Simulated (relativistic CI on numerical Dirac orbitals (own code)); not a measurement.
Method of calculation: Dirac-Coulomb-Breit CI, orbitals from a KLI potential per configuration, model QED (radiative potential, 1s self-energy scaled to tabulated hydrogen-like ionisation energies up to Z = 110 and extrapolated), unscaled Slater integrals (own radial code, finite nucleus).

The strongest absorption lines from the ground level of an ion, among the configurations computed and to levels below about 741 eV (vacuum wavelength in Å, gf): 23.720 (0.73), 24.023 (2.9), 29.329 (4.1), 29.349 (2.9), 29.371 (6.4), 34.358 (1.3), 55.797 (5.8), 56.758 (2.8).

Which ion is it?
A. Rg⁴⁴⁺
B. Lr³⁶⁺
C. Rg⁴²⁺
D. Rg⁴⁶⁺

A. Rg⁴⁴⁺ has 67 electrons and the ground level 4f¹⁴5s²5p⁵ ²P°3/2; the strongest line goes to 4f¹⁴5s²5p⁴5d ²D5/2. The pattern of lines fixes the number of electrons, and along that sequence the line energies rise steadily with the charge (about as its square where n changes within one kind of shell, about linearly where n is kept but much faster in heavy ions where fine structure, which grows about as Z⁴, sets the gap, and irregularly where shells cross), which fixes Z. Configurations outside the model, such as inner-shell arrays, can give stronger lines. At this charge energies of transitions that change n are usually good to better than 1 %, and those within a shell (Δn = 0) to a few per cent.

LS names give the leading component of a level, which can be under half, so a name can repeat, a term be missing and a line seem to break the LS rules.

Time and hardware: the calculation behind this took 1.8 s on one thread of AMD EPYC 7R43 (Zen 3). The host was shared with other jobs, which can slow a run.
